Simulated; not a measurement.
Values are calculated unless marked as measured or tabulated.
Rh II, 44 electrons, occupied as [Kr] 4d8. Level of theory: scalar-relativistic Kohn-Sham, PBEsol, spin-unpolarised, spherical densities, finite nucleus; Fermi nuclear charge, rms radius 4.4945 fm (a radial shooting solver on a logarithmic mesh with Libxc functionals).

Normalised radial functions P(r) = r R(r), r in bohr:

r             3d       4d
0.0025    0.0000   0.0000
0.003281  0.0001   0.0000
0.004307  0.0002   0.0001
0.005608  0.0004   0.0001
0.007361  0.0009   0.0003
0.009662  0.0020   0.0006
0.01268   0.0042   0.0013
0.01651   0.0087   0.0027
0.02168   0.0180   0.0056
0.02845   0.0366   0.0113
0.03735   0.0724   0.0224
0.04863   0.1358   0.0419
0.06383   0.2486   0.0765
0.08378   0.4305   0.1316
0.11      0.6955   0.2102
0.1432    1.0208   0.3019
0.188     1.3675   0.3869
0.2467    1.6163   0.4150
0.3238    1.6441   0.3300
0.4217    1.4103   0.1103
0.5535    0.9771  -0.2265
0.7265    0.5246  -0.5745
0.9536    0.2061  -0.8042
1.242     0.0575  -0.8427
1.63      0.0096  -0.7206
2.139     0.0009  -0.5185
2.808     0.0000  -0.3134
3.656     0.0000  -0.1580
4.799     0.0000  -0.0605

3d: eigenvalue -308.18 eV, 0 radial nodes, <r> = 0.371 bohr, 90 % of the charge inside 0.588 bohr. 4d: eigenvalue -13.587 eV, 1 radial node at r = 0.464 bohr, <r> = 1.54 bohr, 90 % of the charge inside 2.50 bohr.

The calculation behind this took 0.09 s (wall time) on one thread of Arm Neoverse V2. The host was shared, so the time is rough.
